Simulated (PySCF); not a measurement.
Job file and geometry (Å, from GFN2-xTB) of an NMR shielding run on SMILES [Si@@H](CC)(C)[Se]CC=O, C5H12OSeSi, PySCF, GIAO PBE0/pcSseg-1 NMR shielding, non-relativistic, gas phase; density fitting, a coarse starting grid and PySCF grid level 2 are the driver's defaults:

```
$ OMP_NUM_THREADS=1 python probes_run.py task.json out

{"job": {"kind": "nmr", "xc": "PBE0", "basis": "pcSseg-1"}, "charge": 0, "multiplicity": 1}
C     -2.464711    -1.633868     0.296149
C     -2.215191    -0.140012     0.140979
Si    -0.384322     0.325987     0.405016
C     -0.008644     2.071234    -0.247200
Se     0.784378    -1.256685    -0.851217
C      2.510619    -0.290816    -0.960154
C      2.913906    -0.268027     0.463348
O      2.672493     0.629505     1.230047
H     -2.195782    -1.968475     1.295471
H     -1.861288    -2.191315    -0.423667
H     -3.511211    -1.876576     0.122727
H     -2.823662     0.409267     0.858677
H     -2.540133     0.174429    -0.851782
H      0.023146     0.133381     1.800298
H     -0.726816     2.787783     0.138095
H      0.977691     2.386852     0.076110
H     -0.044984     2.113187    -1.333495
H      3.163326    -0.889966    -1.590264
H      2.328600     0.696493    -1.379324
H      3.397437    -1.201701     0.807149
```

Question: Write the output of this run.

Answer: 
```
coarse grid: 74488 points
cycle   1  E = -2962.8709307206  dE = -2.821e-01  |g| = 1.064e+00  |ddm| = 4.056e+00
cycle   2  E = -2962.4344452950  dE =  4.365e-01  |g| = 1.737e+00  |ddm| = 2.272e+00
cycle   3  E = -2963.0019830859  dE = -5.675e-01  |g| = 3.823e-01  |ddm| = 1.944e+00
cycle   4  E = -2963.0287873160  dE = -2.680e-02  |g| = 8.910e-02  |ddm| = 3.249e-01
cycle   5  E = -2963.0304581973  dE = -1.671e-03  |g| = 2.393e-02  |ddm| = 8.791e-02
cycle   6  E = -2963.0306056070  dE = -1.474e-04  |g| = 5.766e-03  |ddm| = 3.079e-02
cycle   7  E = -2963.0306137923  dE = -8.185e-06  |g| = 2.761e-03  |ddm| = 8.800e-03
final grid: 156712 points
cycle   8  E = -2963.0306339190  dE =  2.038e-06  |g| = 4.207e-03  |ddm| = 7.303e-03
cycle   9  E = -2963.0306275665  dE =  6.353e-06  |g| = 6.969e-03  |ddm| = 1.060e-02
cycle  10  E = -2963.0306375498  dE = -9.983e-06  |g| = 8.600e-04  |ddm| = 6.669e-03
cycle  11  E = -2963.0306376904  dE = -1.406e-07  |g| = 7.635e-05  |ddm| = 6.025e-04
cycle  12  E = -2963.0306376919  dE = -1.511e-09  |g| = 1.007e-05  |ddm| = 7.128e-05
cycle  13  E = -2963.0306376919  dE = -2.728e-11  |g| = 3.387e-06  |ddm| = 1.891e-05
converged SCF energy = -2963.0306376919

GIAO shielding tensors (ppm)
atom      isotropic    diamagn.    paramagn.     s11        s22        s33       span
  0 C      174.896     247.646     -72.750    166.628    172.816    185.244     18.616
  1 C      175.862     255.143     -79.281    169.719    174.693    183.173     13.453
  2 Si     336.799     881.940    -545.142    295.562    354.493    360.340     64.778
  3 C      186.349     256.258     -69.909    176.853    188.056    194.138     17.285
  4 Se    1958.598    3005.151   -1046.553   1592.918   1926.074   2356.802    763.884
  5 C      153.017     255.412    -102.396    139.225    147.662    172.163     32.938
  6 C       -1.941     248.007    -249.948    -99.539     -5.387     99.105    198.644
  7 O     -267.973     403.132    -671.106   -790.984   -365.637    352.701   1143.685
  8 H       30.683      30.195       0.488     26.532     28.700     36.817     10.286
  9 H       30.800      31.603      -0.804     23.916     33.520     34.964     11.047
 10 H       30.347      27.704       2.643     24.811     27.310     38.919     14.108
 11 H       30.814      31.479      -0.665     25.449     29.060     37.934     12.485
 12 H       30.756      32.894      -2.138     26.498     29.520     36.250      9.752
 13 H       26.980      31.358      -4.378     23.761     25.208     31.971      8.210
 14 H       31.427      30.960       0.467     26.480     28.333     39.468     12.988
 15 H       30.516      31.997      -1.481     24.951     29.526     37.070     12.119
 16 H       31.497      32.628      -1.130     27.207     30.067     37.219     10.012
 17 H       28.911      31.150      -2.239     23.404     25.725     37.605     14.201
 18 H       28.587      32.583      -3.996     22.922     27.417     35.423     12.500
 19 H       22.343      27.859      -5.516     19.249     20.586     27.194      7.946
```

Relativistic effects, spin–orbit coupling among them, are left out; they matter for Se and for the light atoms bonded to it.

Size and cost of the density-fitted run: 227 basis functions, 110 s wall time on 1 thread of an Arm Neoverse N1, shared host; peak memory 1 GiB.
